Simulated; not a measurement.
Reactions of CH₆AlGaSi, SMILES `[SiH3][Al]1[CH2][GaH]1`.

Calculated with an electronic-structure code (gas phase, PBE0-D4/def2-TZVP geometries, no zero-point term in ΔE). CBS: MP2 limit from def2 TZ/QZ plus the TZ coupled-cluster correction, frozen cores. This one scheme is used for every species, atoms too. For atomizations the MP2-based limit and the directly extrapolated one differ by several kJ/mol either way, and by 10 to 25 for some Ge, Se and Sn compounds, so smaller differences from it don't rank the levels. Double bonds are as drawn, so ΔE can hold a change between cis and trans. Functionals use def2-TZVPP. No spin–orbit coupling; open shells (•) take unrestricted orbitals. Spin–orbit coupling would lower the free atoms: a little for Al, C, Si; clearly for Ga. Elements past krypton have def2 core potentials. Bonds to Ga, Sn are less sure, by a few kJ/mol each and by 10 to 20 or more in all where they break to atoms, as the def2 sets lack core-valence functions. Scalar relativity is left out up to krypton. Each species was taken in one conformer, which may not be the lowest.

| reaction | CCSD(T)/CBS(def2) (eV) |
| --- | --- |
| `[SiH3][Al]1[CH2][GaH]1` + `C[SiH2]O` → `C[SiH2]O[SiH3]` + `[CH2]1[AlH][GaH]1` | -0.93 |
| `[SiH3][Al]1[CH2][GaH]1` + `[CH3][SnH2][F]` → `[F][Al]1[CH2][GaH]1` + `[CH3][SnH2][SiH3]` | ? |
| `[SiH3][Al]1[CH2][GaH]1` → Al• + C• + Ga• + 6 H• + Si• | ? |
| `[SiH3][Al]1[CH2][GaH]1` + `C=C[SiH2]N` → `C=C[SiH2]N[SiH3]` + `[CH2]1[AlH][GaH]1` | -0.42 |
| `[SiH3][Al]1[CH2][GaH]1` + `C=NC=N` → `C=N/C=N/[SiH3]` + `[CH2]1[AlH][GaH]1` | -0.22 |
| `[SiH3][Al]1[CH2][GaH]1` + `C/N=C\N` → `C/N=C/N[SiH3]` + `[CH2]1[AlH][GaH]1` | -0.48 |
| `[SiH3][Al]1[CH2][GaH]1` + H₂O → `[OH][Al]1[CH2][GaH]1` + SiH₄ | -1.28 |
| `[SiH3][Al]1[CH2][GaH]1` + H₂ → `[CH2]1[AlH][GaH]1` + SiH₄ | -0.03 |

Q: Fill in the missing values. (Best estimate.)

A: The calculation gave: `[SiH3][Al]1[CH2][GaH]1` + `[CH3][SnH2][F]` → `[F][Al]1[CH2][GaH]1` + `[CH3][SnH2][SiH3]`: -1.44 eV; `[SiH3][Al]1[CH2][GaH]1` → Al• + C• + Ga• + 6 H• + Si•: +28.99 eV.

Largest T1 diagnostic: 0.018, for Al•.

Wall times of runs on species here (2 to 14 atoms): PBE0-D4/def2-TZVPP single point (17 runs), 0.05 to 6.5 s each on 2 to 4 threads; PBE0-D4/def2-TZVP relaxation (17 runs), 0.15 s to 2.1 min each on 2 to 4 threads; CCSD(T)/def2-TZVPP single point (17 runs), 0.1 s to 11 min each on 2 to 4 threads, plus one NVIDIA H100 GPU for one of the runs; PBE0-D4/def2-TZVP vibrational analysis (15 runs), 0.15 s to 6.1 min each on 2 to 4 threads. They ran on various Arm Neoverse and Intel Xeon processors (where recorded). Some hosts and some GPUs were shared with other jobs. The program was a development build.
